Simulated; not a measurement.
The numbers below are computed, except where a source is named.
Po VII, 78 electrons, occupied as [Xe] 4f14 5d10.

Level of theory: scalar-relativistic Kohn-Sham, BLYP, spin-polarised, spherical densities, finite nucleus; Fermi nuclear charge, rms radius 5.5628 fm (a radial shooting solver on a logarithmic mesh with Libxc functionals).

Energy parts (Ry):
total: -44357.0833
kinetic: 50455.6252
electron-nucleus: -110570.9662
Hartree: 16561.6251
exchange-correlation: -803.3675

Orbitals (lengths in bohr, moments of r in powers of bohr):
1s: occ. 2; eigenvalue (Ry) -6856.693; <r^2> 0.0003356
2s: occ. 2; eigenvalue (Ry) -1241.880; <r^2> 0.005075
2p: occ. 6; eigenvalue (Ry) -1060.592; <r^2> 0.004358
3s: occ. 2; eigenvalue (Ry) -305.3035; <r^2> 0.03258
3p: occ. 6; eigenvalue (Ry) -253.6650; <r^2> 0.03395
3d: occ. 10; eigenvalue (Ry) -202.4707; <r^2> 0.02814
4s: occ. 2; eigenvalue (Ry) -74.92575; <r^2> 0.1545
4p: occ. 6; eigenvalue (Ry) -58.00007; <r^2> 0.1775
4d: occ. 10; eigenvalue (Ry) -38.86613; <r^2> 0.1978
4f: occ. 14; eigenvalue (Ry) -17.86067; <r^2> 0.2186
5s: occ. 2; eigenvalue (Ry) -17.71462; <r^2> 0.7297
5p: occ. 6; eigenvalue (Ry) -12.87073; <r^2> 0.9425
5d: occ. 10; eigenvalue (Ry) -7.42231; <r^2> 1.468

The highest occupied level is 5d at -100.99 eV. The density falls to 0.001 e/bohr^3 at r = 2.71 bohr. The electron density at the nucleus is 3.489e+06 e/bohr^3 (large components only).

Time and hardware: the run behind this took 0.29 s on one thread (processor not recorded).
